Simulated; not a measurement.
Consider the substitution at a C–S bond: `[CH3][AlH][S]CF` + `[NH2][Zn][OH]` → `[NH2][Zn][O]CF` + `[CH3][AlH][SH]`.

Calculated with an electronic-structure code (gas phase, PBE0-D4/def2-TZVP geometries, no zero-point term in ΔE). CCSD(T)/CBS is the MP2 limit (def2-TZVPP, def2-QZVPP) plus CCSD(T) − MP2 in def2-TZVPP, frozen cores. This one scheme is used for every species. Functionals use def2-TZVPP. Scalar relativity is left out up to krypton. One conformer a species, not always the lowest.

CCSD(T)/CBS gives -0.19 eV.

(1) Another level gave -0.24 eV. Which?
A. CCSD/def2-TZVPP
B. HF/def2-TZVPP
C. ωB97M-V/def2-TZVPP
D. PBE-D4/def2-TZVPP

Largest T1 diagnostic among the species: 0.017.

## Answers

(1) C. ωB97M-V -0.24, HF/def2-TZVPP -0.48, PBE-D4 -0.13, CCSD/def2-TZVPP -0.30 eV.

In def2-TZVPP, CCSD(T) changes the Hartree–Fock value by +0.21 eV (the triples alone add +0.03 eV) and MP2 changes it by +0.31 eV. From PBE to PBE0 (25 % exact exchange), in def2-TZVPP and without D4, ΔE moves by −0.07 eV.

CCSD(T)/CBS has its own doubt, a few kJ/mol, so smaller differences from it don't rank the levels.

Wall-clock times of runs on species here (6 to 11 atoms): PBE-D4/def2-TZVPP single point (4 runs), 2.1 to 3.5 s each; CCSD(T)/def2-TZVPP single point (2 runs), 40 s to 2.3 min each. They ran on 2 to 4 threads of AMD EPYC 7R13 or Arm Neoverse V1 (where recorded). Some hosts were shared, so the times are rough. The program was a development build.
